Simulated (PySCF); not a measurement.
PySCF input (TPSSh/def2-TZVPD):

```python
from pyscf import gto, scf, dft

mol = gto.M(
    atom='''
    C    -1.56289751    0.07488891   -0.02921117
    C    -0.35967586   -0.44105238   -0.71570794
    C     0.95593966   -0.09731581   -0.06182134
    O     1.07916202    0.54670366    0.94593619
    H    -1.46340044    0.65405543    0.87601448
    H    -2.54601833   -0.12457396   -0.42903952
    H    -0.29230953   -0.09028344   -1.75903592
    H    -0.37919533   -1.53842485   -0.82296003
    H     1.84742969   -0.49352672   -0.59202579
    ''',
    basis='def2-tzvpd',
    charge=0,
    spin=1,
    verbose=4,
)

mf = dft.UKS(mol, xc='tpssh').density_fit(auxbasis='def2-universal-jkfit')
mf.grids.level = 3
mf.conv_tol = 1e-9
mf.max_cycle = 100
mf.max_memory = 1500
mf.kernel()
if not mf.converged:
    mf = mf.newton()
    mf.kernel(mf.make_rdm1())
for _ in range(2):
    mo, _, stable, _ = mf.stability(return_status=True)
    if stable:
        break
    mf.kernel(mf.make_rdm1(mo, mf.mo_occ))
mf.analyze()
```

End of the output:

```
Extra cycle  E= -192.560407347633  delta_E= -1.47e-11  |g|= 1.12e-05  |ddm|= 2.62e-05
converged SCF energy = -192.560407347633  <S^2> = 0.75553923  2S+1 = 2.0055316
uhf_internal: lowest eigs of H = [0.23382617 0.28370507 0.29985834]
<class 'pyscf.df.df_jk.DFUKS'> wavefunction is stable in the internal stability analysis
**** SCF Summaries ****
Total Energy =                        -192.560407347632946
Nuclear Repulsion Energy =             110.971294526181595
One-electron Energy =                 -479.812601656447100
Two-electron Energy =                  176.280899782632559
Two-electron Coulomb Energy =          203.009212275468855
DFT Exchange-Correlation Energy =      -26.728312492836302
HOMO-LUMO gap [eV] =                     3.663529403863572
**** MO energy ****
                             alpha | beta                alpha | beta
MO #1   energy= -19.0576071773732  | -19.0576613094165  occ= 1 | 1
MO #2   energy= -10.2042839967232  | -10.2040701438355  occ= 1 | 1
MO #3   energy= -10.1382076665788  | -10.1393520382788  occ= 1 | 1
MO #4   energy= -10.1287600891058  | -10.1131839354257  occ= 1 | 1
MO #5   energy= -1.03330738035297  | -1.03330609302922  occ= 1 | 1
MO #6   energy= -0.777718733594124 | -0.767221377733399 occ= 1 | 1
MO #7   energy= -0.649317495181325 | -0.626486632264875 occ= 1 | 1
MO #8   energy= -0.546558510611355 | -0.539175779941445 occ= 1 | 1
MO #9   energy= -0.483762651674688 | -0.480979266051094 occ= 1 | 1
MO #10  energy= -0.448305613981941 | -0.438777199052725 occ= 1 | 1
MO #11  energy= -0.430233529483026 | -0.428612804914641 occ= 1 | 1
MO #12  energy= -0.392936957328786 | -0.387095404635325 occ= 1 | 1
MO #13  energy= -0.373168909309655 | -0.367807674330668 occ= 1 | 1
MO #14  energy= -0.363134163332135 | -0.359184214100923 occ= 1 | 1
MO #15  energy= -0.247329685296119 | -0.247286764487797 occ= 1 | 1
MO #16  energy= -0.209613857068188 | -0.0749816335875124 occ= 1 | 0
MO #17  energy= -0.0481462301127422 | -0.0434500187972802 occ= 0 | 0
MO #18  energy= 0.00190132976863211 | 0.00466814885842837 occ= 0 | 0
MO #19  energy= 0.0241912167419933 | 0.0297840963444476 occ= 0 | 0
MO #20  energy= 0.0368540279795906 | 0.0382076408563345 occ= 0 | 0
MO #21  energy= 0.0519867583833108 | 0.054966031915658  occ= 0 | 0
MO #22  energy= 0.0634662987388151 | 0.0662976487997415 occ= 0 | 0
MO #23  energy= 0.0821489736803837 | 0.0855517689846572 occ= 0 | 0
MO #24  energy= 0.090393292083713  | 0.0923562160179643 occ= 0 | 0
MO #25  energy= 0.0945553288522646 | 0.0984561918181058 occ= 0 | 0
MO #26  energy= 0.124303583985985  | 0.128130909722866  occ= 0 | 0
MO #27  energy= 0.132724327052159  | 0.136141933867187  occ= 0 | 0
MO #28  energy= 0.147629008311762  | 0.158305165422809  occ= 0 | 0
MO #29  energy= 0.151826423987709  | 0.167693719886627  occ= 0 | 0
MO #30  energy= 0.165978408601185  | 0.171694437856294  occ= 0 | 0
MO #31  energy= 0.179182914857192  | 0.184736457433518  occ= 0 | 0
MO #32  energy= 0.185324883448144  | 0.190905723197999  occ= 0 | 0
MO #33  energy= 0.186872026655138  | 0.191806337158737  occ= 0 | 0
MO #34  energy= 0.19617744380486   | 0.200347673433054  occ= 0 | 0
MO #35  energy= 0.216827238803252  | 0.220698714135293  occ= 0 | 0
MO #36  energy= 0.221394773414976  | 0.225929807291965  occ= 0 | 0
MO #37  energy= 0.22421880402463   | 0.226282394674012  occ= 0 | 0
MO #38  energy= 0.238868496738237  | 0.244637294956004  occ= 0 | 0
MO #39  energy= 0.253945730444929  | 0.259059005037767  occ= 0 | 0
MO #40  energy= 0.259019484267072  | 0.263499301289927  occ= 0 | 0
MO #41  energy= 0.274323996805961  | 0.282217020793459  occ= 0 | 0
MO #42  energy= 0.27743843001299   | 0.28392262656806   occ= 0 | 0
MO #43  energy= 0.302032636606044  | 0.306663031023369  occ= 0 | 0
MO #44  energy= 0.31064131679076   | 0.313633830781097  occ= 0 | 0
MO #45  energy= 0.312887883295224  | 0.315973266932648  occ= 0 | 0
MO #46  energy= 0.316420495552234  | 0.327074735297572  occ= 0 | 0
MO #47  energy= 0.328774833682544  | 0.331449857975854  occ= 0 | 0
MO #48  energy= 0.331920083858266  | 0.33694801090738   occ= 0 | 0
MO #49  energy= 0.337496626494925  | 0.343891087924581  occ= 0 | 0
MO #50  energy= 0.349743885484772  | 0.352404301142535  occ= 0 | 0
MO #51  energy= 0.358716835983198  | 0.367550312493471  occ= 0 | 0
MO #52  energy= 0.373011416265654  | 0.376905254257804  occ= 0 | 0
MO #53  energy= 0.379000704420324  | 0.386531316683063  occ= 0 | 0
MO #54  energy= 0.383616597886912  | 0.386913966303255  occ= 0 | 0
MO #55  energy= 0.410084846716785  | 0.41210582407329   occ= 0 | 0
MO #56  energy= 0.416365993066788  | 0.424283987433197  occ= 0 | 0
MO #57  energy= 0.420567602795679  | 0.425861838320641  occ= 0 | 0
MO #58  energy= 0.438791597752998  | 0.441294317691464  occ= 0 | 0
MO #59  energy= 0.440437290142863  | 0.446925812290668  occ= 0 | 0
MO #60  energy= 0.460769884872981  | 0.463583097406578  occ= 0 | 0
MO #61  energy= 0.462965215437172  | 0.467420139762367  occ= 0 | 0
MO #62  energy= 0.494804785201662  | 0.496628813136966  occ= 0 | 0
MO #63  energy= 0.49695226972171   | 0.506405610171154  occ= 0 | 0
MO #64  energy= 0.502288389110927  | 0.510696216713892  occ= 0 | 0
MO #65  energy= 0.509162141034612  | 0.528218485294164  occ= 0 | 0
MO #66  energy= 0.543407935070744  | 0.547351740501611  occ= 0 | 0
MO #67  energy= 0.548465395129155  | 0.553231888649245  occ= 0 | 0
MO #68  energy= 0.550243065575999  | 0.554179410085364  occ= 0 | 0
MO #69  energy= 0.580950505345655  | 0.586313722967239  occ= 0 | 0
MO #70  energy= 0.602627259263795  | 0.604001029959017  occ= 0 | 0
MO #71  energy= 0.608288161261134  | 0.613262651364781  occ= 0 | 0
MO #72  energy= 0.619229763989776  | 0.630156076687309  occ= 0 | 0
MO #73  energy= 0.631512935190502  | 0.636863121330903  occ= 0 | 0
MO #74  energy= 0.643597010366089  | 0.648366224211872  occ= 0 | 0
MO #75  energy= 0.652166623916318  | 0.657963020651312  occ= 0 | 0
MO #76  energy= 0.679843233828891  | 0.686731070607545  occ= 0 | 0
MO #77  energy= 0.684194392994681  | 0.688651317224857  occ= 0 | 0
MO #78  energy= 0.690563940275861  | 0.699292275066675  occ= 0 | 0
MO #79  energy= 0.706608492951011  | 0.710605441168284  occ= 0 | 0
MO #80  energy= 0.716484287412231  | 0.721747335296352  occ= 0 | 0
MO #81  energy= 0.734222611477567  | 0.745255525652192  occ= 0 | 0
MO #82  energy= 0.758671536705624  | 0.76400854665215   occ= 0 | 0
MO #83  energy= 0.788457023326675  | 0.799590908619969  occ= 0 | 0
MO #84  energy= 0.81518697088474   | 0.822248246069087  occ= 0 | 0
MO #85  energy= 0.81897118193071   | 0.843012258696071  occ= 0 | 0
MO #86  energy= 0.873906738173282  | 0.874767619253234  occ= 0 | 0
MO #87  energy= 0.900907108239917  | 0.90798219371446   occ= 0 | 0
MO #88  energy= 0.92883366216731   | 0.945599264212322  occ= 0 | 0
MO #89  energy= 0.95007765025193   | 0.955440045802112  occ= 0 | 0
MO #90  energy= 0.9540646027338    | 0.961099560775847  occ= 0 | 0
MO #91  energy= 1.03253775994902   | 1.04507968963091   occ= 0 | 0
MO #92  energy= 1.03363512144872   | 1.06554735028081   occ= 0 | 0
MO #93  energy= 1.06871245620445   | 1.07411367766799   occ= 0 | 0
MO #94  energy= 1.14447046470434   | 1.15061922524972   occ= 0 | 0
MO #95  energy= 1.15898575622972   | 1.16579380453393   occ= 0 | 0
MO #96  energy= 1.16557148360823   | 1.17201155424607   occ= 0 | 0
MO #97  energy= 1.21983381953656   | 1.23329939385495   occ= 0 | 0
MO #98  energy= 1.22844850623454   | 1.2368717674429    occ= 0 | 0
MO #99  energy= 1.25930759337053   | 1.26530225319874   occ= 0 | 0
MO #100 energy= 1.28587091788376   | 1.29818552436413   occ= 0 | 0
MO #101 energy= 1.3167422791532    | 1.32201164327677   occ= 0 | 0
MO #102 energy= 1.38909722523622   | 1.39303612399846   occ= 0 | 0
MO #103 energy= 1.47511618607315   | 1.47875937439022   occ= 0 | 0
MO #104 energy= 1.61830599464039   | 1.62076374457049   occ= 0 | 0
[...]
```

It need not be the lowest isomer of its formula.
